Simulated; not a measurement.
The same redistribution along the group B, Al, Ga.

Isolated molecules relaxed with PBE0-D4/def2-TZVP; ΔE leaves out vibrations. CBS: MP2 limit from def2 TZ/QZ plus the TZ coupled-cluster correction, frozen cores. This one scheme is used for every species. Functionals use def2-TZVPP. For Ga, Se outer-core shells are correlated without core-valence functions, which leaves a few kJ/mol of doubt a bond. Scalar relativity is left out up to krypton. Each species was taken in one conformer, which may not be the lowest.

```json
{"reaction": "`BCl` + `N#CC[SeH]` → `N#CBCl` + `C[SeH]`", "ωB97M-V (kcal/mol)": "-15.4", "CCSD(T)/CBS(def2) (kcal/mol)": "-15.4"}
{"reaction": "`[AlH2][Cl]` + `N#CC[SeH]` → `N#[C][AlH][Cl]` + `C[SeH]`", "ωB97M-V (kcal/mol)": "-21.1", "CCSD(T)/CBS(def2) (kcal/mol)": "-22.0"}
{"reaction": "`[Cl][GaH2]` + `N#CC[SeH]` → `N#[C][GaH][Cl]` + `C[SeH]`", "ωB97M-V (kcal/mol)": "-14.5", "CCSD(T)/CBS(def2) (kcal/mol)": "-15.8"}
```

Largest T1 diagnostic: 0.014, for `N#CBCl`.

Wall-clock times of runs on species here: PBE0-D4/def2-TZVP vibrational analysis (8 runs), 2.9 to 93 s each. They ran on 2 to 4 threads of various AMD EPYC and Arm Neoverse processors (where recorded). Some shared hosts; development build.
